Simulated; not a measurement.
Input file for CH9GeNSi, SMILES `N[SiH2][CH2][GeH3]`:

```yaml
crystal:
  periodic: [false, false, false]
  atoms:
    - {symbol: N, position_ang: [-1.839428, 0.817202, -0.483309]}
    - {symbol: Si, position_ang: [-1.117480, -0.736978, -0.364576]}
    - {symbol: C, position_ang: [0.753602, -0.773882, -0.391723]}
    - {symbol: Ge, position_ang: [1.566621, 0.509036, 0.841928]}
    - {symbol: H, position_ang: [-1.871501, 1.440090, 0.306439]}
    - {symbol: H, position_ang: [-1.854490, 1.324549, -1.352037]}
    - {symbol: H, position_ang: [-1.560811, -1.322704, 0.929297]}
    - {symbol: H, position_ang: [-1.631435, -1.550031, -1.501057]}
    - {symbol: H, position_ang: [1.128336, -0.559580, -1.397097]}
    - {symbol: H, position_ang: [1.097111, -1.778701, -0.124380]}
    - {symbol: H, position_ang: [0.854450, 0.456339, 2.207929]}
    - {symbol: H, position_ang: [3.059874, 0.201836, 1.057722]}
    - {symbol: H, position_ang: [1.435551, 1.938025, 0.285864]}
basis:
  gaussian: {orbitals: def2-TZVPP}
correlation: {method: ccsd_t}
```

```sh
$ dft run in.yaml --threads 4 --pin off --events-out ev --progress --plain --max-ram 10444MiB
```

Output of the program, abridged:

```
Functional definition: HF
1614 factors; integrals over basis functions are off by at most 1.1e-3 eV
mean field evaluation 1: about -66988.5160 eV, gradient 4.1e1 eV
mean field evaluation 2: about -66988.6911 eV, gradient 4.1e1 eV
mean field evaluation 4: about -66992.7292 eV, gradient 3.7e0 eV
mean field evaluation 8: about -66992.7835 eV, gradient 2.2e-1 eV
mean field -66992.78367242 eV, -2461.9393906216 hartree, gradient 2.2e-6 eV, S^2 0.000000; 0 other end points of the search recorded, 0 dependent functions left out
16 core orbitals not correlated: weight in the atoms' cores, before any rotation towards them, 1.000 or more for the frozen orbitals, at most 0.000 for the correlated occupied ones
reference -66992.78367242 eV, -2461.9393906216 hartree; 18, 18 occupied and 244, 244 virtual orbitals, 1614 factors
second order -21.45742061 eV of doubles, -0.00000000 eV of singles
cycle   1  -22.03790081 eV  change   -5.8e-1 eV  update   1.0e-1
cycle   2  -22.68761217 eV  change   -6.5e-1 eV  update   3.0e-2
cycle   3  -22.76711508 eV  change   -8.0e-2 eV  update   1.3e-2
cycle   4  -22.76000117 eV  change    7.1e-3 eV  update   3.0e-3
cycle   5  -22.75960398 eV  change    4.0e-4 eV  update   1.1e-3
cycle   6  -22.75936525 eV  change    2.4e-4 eV  update   3.1e-4
cycle   7  -22.75927278 eV  change    9.2e-5 eV  update   1.3e-4
cycle   8  -22.75927751 eV  change   -4.7e-6 eV  update   4.2e-5
perturbative correction -0.82632422 eV, -0.0303668549 hartree
Total energy: -67016.36927415 eV, -2462.8061454982 hartree
```

It took 3.9 min on 4 threads of an Arm Neoverse V2 on a shared host, with 7.6 GiB of host memory at the peak.

MP2 recovers 91.0 % of the CCSD(T) correlation energy and the triples give 3.5 %; T1 = 0.0107.
